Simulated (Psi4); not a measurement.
Input for Psi4:
```
memory 2 GB

molecule {
2 1
C     1.11923740   -0.03272439   -0.00697492
N     0.42204774    1.12248960    0.01417623
C    -0.82487582    0.72748791    0.01555713
N    -0.87641108   -0.61852814   -0.00407798
N     0.36888823   -1.10715438   -0.01853564
H     2.18839575   -0.06992044   -0.01372567
H    -1.68578985    1.36316596    0.02996358
H    -1.67044963   -1.23947616   -0.00866946
}

set {
  basis 3-21g
}

energy('b3lyp')
print_variables()
```

Question: What does this run give for the nuclear repulsion energy, number of basis functions, total energy?

Answer: 
The nuclear repulsion energy comes out as 166.7717 Eh. The number of basis functions comes out as 51 and the total energy is -239.813547 Ha. This energy belongs to a closed-shell singlet solution for the 1,2,4-triazole dication at the fixed geometry given. The ring is nearly planar, yet the dipole has an out-of-plane part of about 0.13 e a0, so the density breaks the mirror symmetry of the ring plane. The run tests neither the triplet nor other singlet solutions, so this need not be the ground state.
